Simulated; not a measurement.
F₃OSi, charge -1, singlet, at a GFN2-xTB geometry (a state made from the parent by changing its charge) (a gas-phase anion, which may not be bound at this level); B3LYP/STO-3G run with an electronic-structure code.

The program was given this input:
Input:
```yaml
crystal:
  periodic: [false, false, false]
  atoms:
    - {symbol: O, position_ang: [1.68604415, -0.18233265, 0.20883103]}
    - {symbol: Si, position_ang: [0.18845408, -0.02037985, 0.02334165]}
    - {symbol: F, position_ang: [-0.41733793, 1.45603699, -0.31194062]}
    - {symbol: F, position_ang: [-0.81254396, -0.40873416, 1.25069193]}
    - {symbol: F, position_ang: [-0.56197481, -0.85352738, -1.16068814]}
basis:
  gaussian:
    orbitals: STO-3G
hamiltonian:
  xc: b3lyp
total_charge: -1
accuracy: high
```

What the program printed (banner, timings and long lists left out):

```
Functional definition: B3LYP
599 factors; integrals over basis functions are off by at most 3.5e-8 eV
mean field evaluation 1: about -17827.6088 eV, gradient 3.6e1 eV
mean field evaluation 2: about -17796.9581 eV, gradient 1.3e2 eV
mean field evaluation 4: about -17832.8852 eV, gradient 4.1e0 eV
mean field evaluation 8: about -17832.9562 eV, gradient 3.8e-2 eV
mean field evaluation 16: about -17832.9562 eV, gradient 1.6e-6 eV
mean field -17832.95622922 eV, -655.3490538118 hartree, gradient 2.4e-8 eV, S^2 0.000000; 0 other end points of the search recorded, 0 dependent functions left out
reference -17832.95624934 eV, -655.3490545512 hartree; 25, 25 occupied and 4, 4 virtual orbitals, 599 factors
Total energy: -17832.95624934 eV, -655.3490545512 hartree
```
